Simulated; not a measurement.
Reactions of C₂H₆FGeN (`[CH3][GeH2][C](=N)F`).

Program: an electronic-structure code. Geometries: PBE0-D4/def2-TZVP. ΔE: electronic, gas phase. CCSD(T)/CBS adds triple-zeta CCSD(T) − MP2 to the extrapolated MP2 energy (def2 sets, frozen cores). This one scheme is used for every species. Triplets are unrestricted, without spin–orbit coupling. For Ge outer-core shells are correlated without core-valence functions, which leaves a few kJ/mol of doubt a bond. Scalar relativity is left out up to krypton. Each species was taken in one conformer, which may not be the lowest.

(1) Order these by ΔE at CCSD(T)/CBS, lowest first. (Best estimate.)
A. `[CH3][GeH2][C](=N)F` + H–F → `[CH3][GeH2][F]` + `N=CF`
B. `[CH3][GeH2][C](=N)F` + NH₃ → `N=C(N)F` + `[CH3][GeH3]`
C. `[CH3][GeH2][C](=N)F` → `[CH3][GeH]` + `N=CF`
D. `[CH3][GeH2][C](=N)F` → `[CH2]` (triplet) + `N=[C](F)[GeH3]`
E. `[CH3][GeH2][C](=N)F` → `[GeH2]` + `CC(=N)F`
F. `[CH3][GeH2][C](=N)F` + `C[SiH](N)N` → `CN[SiH](C)N` + `N=[C](F)[GeH3]`
G. `[CH3][GeH2][C](=N)F` + CH₃SH → `C[S][GeH2][CH3]` + `N=CF`
H. `[CH3][GeH2][C](=N)F` + H₂ → `N=[C](F)[GeH3]` + CH₄

Largest T1 diagnostic: 0.013, for `N=CF`.

Answers

(1) A (-17.2 kcal/mol), G (-14.7 kcal/mol), H (-7.5 kcal/mol), B (-1.7 kcal/mol), F (+18.4 kcal/mol), C (+36.3 kcal/mol), E (+38.4 kcal/mol), D (+112.8 kcal/mol).

Wall-clock times of runs on species here (2 to 15 atoms): PBE0-D4/def2-TZVP relaxation (18 runs), 0.15 to 35 s each; PBE0-D4/def2-TZVP vibrational analysis (17 runs), 0.15 s to 2.9 min each. They ran on 2 to 4 threads of various AMD EPYC, Arm Neoverse and Intel Xeon processors (where recorded). Some hosts were shared, so the times are rough. The program was a development build.
